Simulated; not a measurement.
Tb V, 61 electrons, occupied as [Kr] 4d10 4f7 5s1.75 5p6 6p0.25 (fractional occupations, a model configuration). Calculated with a radial shooting solver on a logarithmic mesh with Libxc functionals: scalar-relativistic Kohn-Sham, exchange-only r2SCAN, spin-polarised, spherical densities, finite nucleus; open shells are filled with parallel spins first (spin-orbit coupling, left out, can overturn this in heavy ions); meta-GGA in the generalised Kohn-Sham scheme; Fermi nuclear charge, rms radius 5.06 fm.

Radial electron density D(r) = 4 pi r^2 rho(r):

r (bohr)  D(r) (e/bohr)  spin D(r)
0.002224          15.31    0.00197
0.002589          19.08    0.00243
0.003014          23.59    0.00298
0.003508          28.90    0.00362
0.004052          34.68    0.00429
0.004717          41.55    0.00505
0.005491          49.09    0.00584
0.006393          57.06    0.00659
0.007442          65.09    0.00724
0.008664          72.69    0.00767
0.01009           79.23    0.00779
0.01165           83.87    0.00752
0.01356           86.60    0.00678
0.01579           86.83    0.00561
0.01838           84.79    0.00423
0.02139           81.35    0.00304
0.02491           78.07    0.00262
0.029             76.88    0.00364
0.03349           79.28    0.00629
0.03898           86.24     0.0106
0.04538           96.74     0.0152
0.05283           107.7     0.0176
0.06151           114.9     0.0151
0.0716            114.8    0.00754
0.08336           107.1   0.000249
0.09627           96.48    0.00704
0.1121            88.09     0.0534
0.1305            87.92      0.176
0.1519            95.27      0.420
0.1768            102.3      0.838
0.2058            99.38       1.50
0.2396            83.46       2.47
0.2768            62.86       3.73
0.3222            46.89       5.38
0.3751            43.58       7.16
0.4366            48.85       8.65
0.5083            52.23       9.41
0.5918            47.32       9.25
0.6889            36.12       8.32
0.7956            25.27       7.07
0.9262            17.48       5.59
1.078             13.42       4.06
1.255             10.88       2.61
1.461             8.199       1.40
1.701             5.275      0.580
1.981             2.783      0.176
2.287             1.261     0.0689
2.663            0.4837     0.0830
3.1              0.2062      0.106
3.609            0.1134     0.0957
4.201           0.06339     0.0612
4.891           0.02796     0.0278
5.694          0.008725    0.00872
6.576          0.001998    0.00200
7.655         0.0002718   0.000272

D(r) has 4 maxima, at r = 0.0148, 0.0661, 0.184, 0.504 bohr, and minima at 0.0285, 0.121, 0.360 bohr, inside which lie 1.94, 11.15, 29.29 electrons.

Time and hardware: the calculation behind this took 0.22 s of wall time on one thread (processor not recorded).
